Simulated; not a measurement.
Consider the ligand exchange at the Si–O bond: `C[SiH2]OCO` + `O=C[SeH]` → `C[SiH2][Se]C=O` + `OCO`.

Isolated molecules relaxed with PBE0-D4/def2-TZVP; ΔE leaves out vibrations. CBS: MP2 limit from def2 TZ/QZ plus the TZ coupled-cluster correction, frozen cores. This one scheme is used for every species. DFT in def2-TZVPP. For Se outer-core shells are correlated without core-valence functions, which leaves a few kJ/mol of doubt a bond. Scalar relativity is left out up to krypton. Each species was taken in one conformer, which may not be the lowest.

Task: Is it downhill or uphill in electronic energy at CCSD(T)/CBS, and by how much? (An estimate is asked.)

Result: The calculation gave: Uphill: ΔE = +23.2 kJ/mol.

Task: What do these levels give: r2SCAN, MP2/def2-TZVPP, MP2/def2-QZVPP, SCS-MP2/def2-QZVPP, HF/CBS(def2), CCSD/CBS(def2)? (An estimate is asked.)

Result: The calculation gave: r2SCAN 24.9, MP2/def2-TZVPP 24.8, MP2/def2-QZVPP 22.2, SCS-MP2/def2-QZVPP 28.9, HF/CBS(def2) 46.4, CCSD/CBS(def2) 26.8 kJ/mol.

Largest T1 diagnostic among the species: 0.015.

From PBE to PBE0 (25 % exact exchange), in def2-TZVPP and without D4, ΔE moves by +3.2 kJ/mol. In def2-TZVPP, CCSD(T) changes the Hartree–Fock value by −16.3 kJ/mol (the triples alone add −3.6 kJ/mol) and MP2 changes it by −20.0 kJ/mol.

Wall-clock times of runs on species here (5 to 13 atoms): PBE0-D4/def2-TZVPP single point (4 runs), 1 to 4.2 s each; CCSD(T)/def2-TZVPP single point (4 runs), 12 s to 5.9 min each. They ran on 2 to 4 threads of various AMD EPYC and Arm Neoverse processors. The hosts were shared, so the times are rough. The program was a development build.
